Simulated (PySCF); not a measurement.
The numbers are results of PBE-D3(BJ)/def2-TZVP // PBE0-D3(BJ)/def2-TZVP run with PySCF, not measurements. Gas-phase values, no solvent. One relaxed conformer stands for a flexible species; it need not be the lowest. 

Reference species (SMILES): `C[C@@H]1C[C@@H]1C` (neutral, multiplicity 1).

```
Property          Value
-------------  --------
HOMO–LUMO gap   6.91 eV
HOMO           -6.33 eV
```

Changed species: `C(CC)C=C` (C–C–C–C torsion -119°, C–C–C–C torsion -178°).

**Question.** Predict the effect on the HOMO–LUMO gap and HOMO.

**Answer.** the HOMO–LUMO gap decreases by 1.31 eV, to 5.60 eV; the HOMO rises by 0.11 eV, to -6.22 eV.
